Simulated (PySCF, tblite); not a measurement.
Isomers of C5H6NPS, one GFN2-xTB conformer each. Single-point energies are computed at PBE0/pcSseg-1 (PySCF, gas phase, no added dispersion term), electronic only.

```json
{"SMILES": "S=[PH2]c1ccccn1", "GFN2-xTB relative energy (kcal/mol)": "0.0"}
{"SMILES": "CSc1ccpcn1", "GFN2-xTB relative energy (kcal/mol)": "25.1"}
{"SMILES": "CSc1cncpc1", "GFN2-xTB relative energy (kcal/mol)": "29.1"}
{"SMILES": "CSc1ncccp1", "GFN2-xTB relative energy (kcal/mol)": "26.2"}
```

Conformers: `[S:1]=[PH2:2][c:3]1[cH:4][cH:5][cH:6][cH:7][n:8]1` with S1–P2–C3–C4 0°; `[CH3:1][S:2][c:3]1[cH:4][cH:5][p:6][cH:7][n:8]1` with C1–S2–C3–C4 180°; `[CH3:1][S:2][c:3]1[cH:4][n:5][cH:6][p:7][cH:8]1` with C1–S2–C3–C4 0°; `[CH3:1][S:2][c:3]1[n:4][cH:5][cH:6][cH:7][p:8]1` with C1–S2–C3–N4 0°.

Task: What does PBE0/pcSseg-1 give for the same structures?

Result: 
```json
{"SMILES": "S=[PH2]c1ccccn1", "PBE0/pcSseg-1 E (Eh)": "-987.81478", "PBE0/pcSseg-1 (kcal/mol)": "0.0", "GFN2-xTB (kcal/mol)": "0.0", "point group": "Cs"}
{"SMILES": "CSc1ncccp1", "PBE0/pcSseg-1 E (Eh)": "-987.79469", "PBE0/pcSseg-1 (kcal/mol)": "12.6", "GFN2-xTB (kcal/mol)": "26.2", "point group": "Cs"}
{"SMILES": "CSc1ccpcn1", "PBE0/pcSseg-1 E (Eh)": "-987.79450", "PBE0/pcSseg-1 (kcal/mol)": "12.7", "GFN2-xTB (kcal/mol)": "25.1", "point group": "Cs"}
{"SMILES": "CSc1cncpc1", "PBE0/pcSseg-1 E (Eh)": "-987.78585", "PBE0/pcSseg-1 (kcal/mol)": "18.2", "GFN2-xTB (kcal/mol)": "29.1", "point group": "Cs"}
```

Both levels put the same isomer lowest; measured from each level's own lowest isomer, the values differ by up to 13.6 kcal/mol (CSc1ncccp1: 26.2 against 12.6). Neighbours under 2.5 kcal/mol apart (CSc1ncccp1 and CSc1ccpcn1) can change places with a better method, another conformer or zero-point energy.

Task: Which frontier levels, dipoles and rotational constants go with these structures?

Result: 
| SMILES | HOMO (eV, PBE0/pcSseg-1) | LUMO (eV) | dipole (D) | A, B, C (MHz) |
| --- | --- | --- | --- | --- |
| S=[PH2]c1ccccn1 | -6.74 | -1.67 | 4.72 | 4063, 851.2, 708.1 |
| CSc1ncccp1 | -6.32 | -1.90 | 2.19 | 2947, 1142, 827.5 |
| CSc1ccpcn1 | -6.43 | -1.72 | 0.81 | 3901, 915.3, 744.9 |
| CSc1cncpc1 | -6.64 | -1.91 | 2.16 | 3493, 931.9, 739.1 |

Task: What happens when harmonic zero-point energies from GFN2-xTB frequencies are added?

Result: 
```csv
SMILES,ZPE (kcal/mol),electronic (kcal/mol),with ZPE (kcal/mol)
S=[PH2]c1ccccn1,60.0,0.0,0.0
CSc1ncccp1,61.3,12.6,13.9
CSc1ccpcn1,61.2,12.7,14.0
CSc1cncpc1,61.3,18.2,19.5
```

The zero-point energies span 1.3 kcal/mol. The order is unchanged.

Wall-clock times with 14 atoms in the input, where recorded: PBE0/pcSseg-1 NMR shielding in PySCF (4 runs), 24 to 38 s each. They ran on one thread of Arm Neoverse V1 or Arm Neoverse V2 (where recorded). The times give a sense of scale. Some hosts were shared with other jobs.
